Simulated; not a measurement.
The numbers below are computed, except where a source is named.
Kinetic energies: the exact non-interacting value of the Kohn-Sham orbitals and orbital-free approximations, as 100 (|E| - |E exact|)/|E exact|, negative where the magnitude is too small. Species: In38+ [Ne] 3s1; Mt4+ [Rn] 5f14 6d5. Level of theory: non-relativistic Kohn-Sham, exchange-only B88, spin-polarised, spherical densities, point nucleus (a radial shooting solver on a logarithmic mesh with Libxc functionals). Every spin shell is full or empty, so the densities are truly spherical. Functionals are evaluated on that one density, not self-consistently.

functional         In38+     Mt4+
exact (hartree)  4481.39  38381.3
Thomas-Fermi       -6.31    -4.17
von Weizsacker    -44.99   -68.11
TF + vW           +48.70   +27.73
TF + vW/9          -0.20    -0.62
TF + vW/5          +4.69    +2.21
LC94               +0.48    +0.04
APBEK              +0.56    +0.06
revAPBEK           +0.86    +0.17
Perdew 92          -0.18    -0.62
Thakkar            +0.12    -0.85
Pearson            -1.04    -0.74
LKT               +27.71   +14.18
PG1               +22.50   +11.02
Ernzerhof          +0.48    -0.44

Timing: of two timed runs behind this, the shorter needed 0.13 s of wall time and the longer 0.41 s, on one thread (processor not recorded).
